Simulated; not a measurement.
Results of a calculation; reference values are marked as such.
Ionisation ladder of polonium, from Po XXIII to Po XLIV. Each ion is in the ground configuration listed by NIST, and IE = E(next ion) - E(this ion). Level of theory: non-relativistic Kohn-Sham, TPSS, spin-polarised, spherical densities, point nucleus; open shells are filled with parallel spins first (spin-orbit coupling, left out, can overturn this in heavy ions); meta-GGA in the generalised Kohn-Sham scheme; relativity is left out, which matters for an element this heavy (a radial shooting solver on a logarithmic mesh with Libxc functionals).

[
 {"species": "Po XXIII", "configuration": "[Kr] 4d10 4f14 5s2", "E (hartree)": "-20494.1489", "IE, Delta-SCF (eV)": "602.97", "<r> HOMO (bohr)": "0.802", "IE, NIST (eV)": "670", "kind": "theory", "error (eV)": "-67.0"},
 {"species": "Po XXIV", "configuration": "[Kr] 4d10 4f14 5s1", "E (hartree)": "-20471.9903", "IE, Delta-SCF (eV)": "632.50", "<r> HOMO (bohr)": "0.796", "IE, NIST (eV)": "700", "kind": "theory", "error (eV)": "-67.5"},
 {"species": "Po XXV", "configuration": "[Kr] 4d10 4f14", "E (hartree)": "-20448.7462", "IE, Delta-SCF (eV)": "797.74", "<r> HOMO (bohr)": "0.402", "IE, NIST (eV)": "740", "kind": "theory", "error (eV)": "+57.7"},
 {"species": "Po XXVI", "configuration": "[Kr] 4d10 4f13", "E (hartree)": "-20419.4298", "IE, Delta-SCF (eV)": "849.33", "<r> HOMO (bohr)": "0.396", "IE, NIST (eV)": "800", "kind": "theory", "error (eV)": "+49.3"},
 {"species": "Po XXVII", "configuration": "[Kr] 4d10 4f12", "E (hartree)": "-20388.2176", "IE, Delta-SCF (eV)": "901.98", "<r> HOMO (bohr)": "0.391", "IE, NIST (eV)": "870", "kind": "theory", "error (eV)": "+32.0"},
 {"species": "Po XXVIII", "configuration": "[Kr] 4d10 4f11", "E (hartree)": "-20355.0706", "IE, Delta-SCF (eV)": "955.66", "<r> HOMO (bohr)": "0.386", "IE, NIST (eV)": "930", "kind": "theory", "error (eV)": "+25.7"},
 {"species": "Po XXIX", "configuration": "[Kr] 4d10 4f10", "E (hartree)": "-20319.9509", "IE, Delta-SCF (eV)": "1010.3", "<r> HOMO (bohr)": "0.382", "IE, NIST (eV)": "990", "kind": "theory", "error (eV)": "+20.3"},
 {"species": "Po XXX", "configuration": "[Kr] 4d10 4f9", "E (hartree)": "-20282.8219", "IE, Delta-SCF (eV)": "1066.0", "<r> HOMO (bohr)": "0.377", "IE, NIST (eV)": "1060", "kind": "theory", "error (eV)": "+6.0"},
 {"species": "Po XXXI", "configuration": "[Kr] 4d10 4f8", "E (hartree)": "-20243.6480", "IE, Delta-SCF (eV)": "1122.5", "<r> HOMO (bohr)": "0.373", "IE, NIST (eV)": "1120", "kind": "theory", "error (eV)": "+2.5"},
 {"species": "Po XXXII", "configuration": "[Kr] 4d10 4f7", "E (hartree)": "-20202.3951", "IE, Delta-SCF (eV)": "1195.4", "<r> HOMO (bohr)": "0.366", "IE, NIST (eV)": "1180", "kind": "theory", "error (eV)": "+15.4"},
 {"species": "Po XXXIII", "configuration": "[Kr] 4d10 4f6", "E (hartree)": "-20158.4639", "IE, Delta-SCF (eV)": "1255.0", "<r> HOMO (bohr)": "0.362", "IE, NIST (eV)": "1250", "kind": "theory", "error (eV)": "+5.0"},
 {"species": "Po XXXIV", "configuration": "[Kr] 4d10 4f5", "E (hartree)": "-20112.3434", "IE, Delta-SCF (eV)": "1315.5", "<r> HOMO (bohr)": "0.358", "IE, NIST (eV)": "1320", "kind": "theory", "error (eV)": "-4.5"},
 {"species": "Po XXXV", "configuration": "[Kr] 4d10 4f4", "E (hartree)": "-20063.9985", "IE, Delta-SCF (eV)": "1377.0", "<r> HOMO (bohr)": "0.354", "IE, NIST (eV)": "1380", "kind": "theory", "error (eV)": "-3.0"},
 {"species": "Po XXXVI", "configuration": "[Kr] 4d10 4f3", "E (hartree)": "-20013.3946", "IE, Delta-SCF (eV)": "1439.4", "<r> HOMO (bohr)": "0.351", "IE, NIST (eV)": "1440", "kind": "theory", "error (eV)": "-0.6"},
 {"species": "Po XXXVII", "configuration": "[Kr] 4d10 4f2", "E (hartree)": "-19960.4984", "IE, Delta-SCF (eV)": "1502.6", "<r> HOMO (bohr)": "0.347", "IE, NIST (eV)": "1510", "kind": "theory", "error (eV)": "-7.4"},
 {"species": "Po XXXVIII", "configuration": "[Kr] 4d10 4f1", "E (hartree)": "-19905.2775", "IE, Delta-SCF (eV)": "1566.7", "<r> HOMO (bohr)": "0.343", "IE, NIST (eV)": "1570", "kind": "theory", "error (eV)": "-3.3"},
 {"species": "Po XXXIX", "configuration": "[Kr] 4d10", "E (hartree)": "-19847.7008", "IE, Delta-SCF (eV)": "1876.3", "<r> HOMO (bohr)": "0.369", "IE, NIST (eV)": "1865", "kind": "theory", "error (eV)": "+11.3"},
 {"species": "Po XL", "configuration": "[Kr] 4d9", "E (hartree)": "-19778.7484", "IE, Delta-SCF (eV)": "1936.5", "<r> HOMO (bohr)": "0.366", "IE, NIST (eV)": "1923", "kind": "theory", "error (eV)": "+13.5"},
 {"species": "Po XLI", "configuration": "[Kr] 4d8", "E (hartree)": "-19707.5841", "IE, Delta-SCF (eV)": "1997.0", "<r> HOMO (bohr)": "0.364", "IE, NIST (eV)": "1986", "kind": "theory", "error (eV)": "+11.0"},
 {"species": "Po XLII", "configuration": "[Kr] 4d7", "E (hartree)": "-19634.1947", "IE, Delta-SCF (eV)": "2057.9", "<r> HOMO (bohr)": "0.362", "IE, NIST (eV)": "2052", "kind": "theory", "error (eV)": "+5.9"},
 {"species": "Po XLIII", "configuration": "[Kr] 4d6", "E (hartree)": "-19558.5690", "IE, Delta-SCF (eV)": "2119.0", "<r> HOMO (bohr)": "0.360", "IE, NIST (eV)": "2115", "kind": "theory", "error (eV)": "+4.0"},
 {"species": "Po XLIV", "configuration": "[Kr] 4d5", "E (hartree)": "-19480.6986", "IE, Delta-SCF (eV)": "2197.6", "<r> HOMO (bohr)": "0.357", "IE, NIST (eV)": "2177", "kind": "theory", "error (eV)": "+20.6"}
]

Reference values: NIST Atomic Spectra Database (exp. = measured, semi-emp. = semi-empirical, theory = theoretical value adopted there). The ionisation energy per charge of the ion left behind rises most, in proportion, at Po XXV ([Kr] 4d10 4f14), from 26.354 to 31.910 eV. Relativity is left out here, which matters for elements this heavy. Open shells are spherical and high-spin; term and fine-structure splittings are not resolved.

Time and hardware: 23 timed runs behind this took 0.11 to 0.18 s of wall time each (median 0.14 s), on one thread (processor not recorded).
